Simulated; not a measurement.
Gas-phase electronic energies from the program, PBE0-D4/def2-TZVP geometries. CBS: MP2 limit from def2 TZ/QZ plus the TZ coupled-cluster correction, frozen cores. This one scheme is used for every species. Functionals use def2-TZVPP. HSE06 is defined as in plane-wave codes. def2 core potentials past Kr. For Se, Sn outer-core shells are correlated without core-valence functions, which leaves a few kJ/mol of doubt a bond. Scalar relativity is left out up to krypton. Each species was taken in one conformer, which may not be the lowest.

Consider the ligand exchange at the Sn–O bond: `C[O][SnH2][SeH]` + HCl → `[Cl][SnH2][SeH]` + CH₃OH.

CCSD(T)/CBS gives -68.5 kJ/mol.

Another level gave -71.3 kJ/mol. Which?
A. SCS-MP2/def2-TZVPP
B. ωB97X-V/def2-TZVPP
C. HSE06/def2-TZVPP
D. revPBE/def2-TZVPP

B. ωB97X-V -71.3, revPBE -75.9, HSE06 -80.0, SCS-MP2/def2-TZVPP -66.8 kJ/mol.

Largest T1 diagnostic among the species: 0.012.

From r2SCAN to r2SCAN0 (25 % exact exchange), in def2-TZVPP and without D4, ΔE moves by −6.0 kJ/mol. The D4 term adds +4.6 kJ/mol with B3LYP and +2.8 kJ/mol with PBE0; it sums over pairs of atoms, weighted by their polarisabilities, and B3LYP, whose exchange is more repulsive, gets the larger term.

B3LYP here is the variant with VWN-RPA as its local correlation; programs differ in this.

CCSD(T)/CBS has its own doubt, a few kJ/mol and more with outer-core shells, so smaller differences from it don't rank the levels.

Wall-clock times of runs on species here (2 to 10 atoms): PBE0-D4/def2-TZVPP single point (4 runs), 0.2 to 8 s each; wB97X-V/def2-TZVPP single point (4 runs), 0.6 to 18 s each; PBE0-D4/def2-TZVP relaxation (4 runs), 0.65 to 80 s each; PBE0-D4/def2-TZVP vibrational analysis (4 runs), 1.5 s to 7.6 min each. They ran on 2 threads (processor not recorded). The program was a development build.
